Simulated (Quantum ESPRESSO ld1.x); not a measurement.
Question: All-electron atom: Md14+ in [Hg] 5f6 6p1. Calculated with ld1.x of Quantum ESPRESSO 7.5: Dirac Kohn-Sham, relativistic LDA (MacDonald-Vosko exchange, VWN5 correlation), spin-unpolarised, spherical densities, point nucleus; open shells fill j = l - 1/2 first. Some entries of the table are withheld. Estimate them.

orbital  occ.  eigenvalue (hartree)  <r^2> (bohr^2)  <1/r> (bohr^-1)
1s1/2       2            -5339.0343       0.0001999            147.2
2s1/2       2            -1043.0298        0.002898            38.01
2p1/2       2            -1008.3360        0.001955            37.75
2p3/2       4             -785.5739        0.003109            25.32
3s1/2       2             -278.3808         0.01884            13.63
3p1/2       2             -262.7950         0.01676            13.49
3p3/2       4             -210.1224         0.02276            10.18
3d3/2       4             -186.7489         0.01685            10.09
3d5/2       6             -176.6580         0.01841            9.491
4s1/2       2              -81.7555         0.08560            5.849
4p1/2       2              -74.5750         0.08441            5.723
4p3/2       4              -60.1630          0.1099            4.584
4d3/2       4              -49.1394             (1)            4.419
4d5/2       6              -46.5823             (2)            4.207
4f5/2       6              -31.9898          0.1021            3.978
4f7/2       8              -31.2701          0.1056            3.899
5s1/2       2              -26.2465          0.3427            2.683
5p1/2       2              -23.2507          0.3630              (3)
5p3/2       4              -19.3651          0.4668              (4)
5d3/2       4              -14.9993          0.5411            1.947
5d5/2       6              -14.3967          0.5777            1.867
6s1/2       2              -10.7531           1.294            1.283
6p1/2       1               -9.6358             (5)            1.206
5f5/2       6               -9.3086          0.8064            1.534
5f7/2       0               -9.1873          0.8297            1.508
6p3/2       0               -8.5825             (6)            1.054

Answer: 
(1) 4d3/2 <r^2> (bohr^2): 0.1064
(2) 4d5/2 <r^2> (bohr^2): 0.1140
(3) 5p1/2 <1/r> (bohr^-1): 2.569
(4) 5p3/2 <1/r> (bohr^-1): 2.140
(5) 6p1/2 <r^2> (bohr^2): 1.440
(6) 6p3/2 <r^2> (bohr^2): 1.777

Timing: the run behind this took 0.94 s of wall time on one thread of Intel Xeon at 2.6 GHz. The host was shared with other jobs.
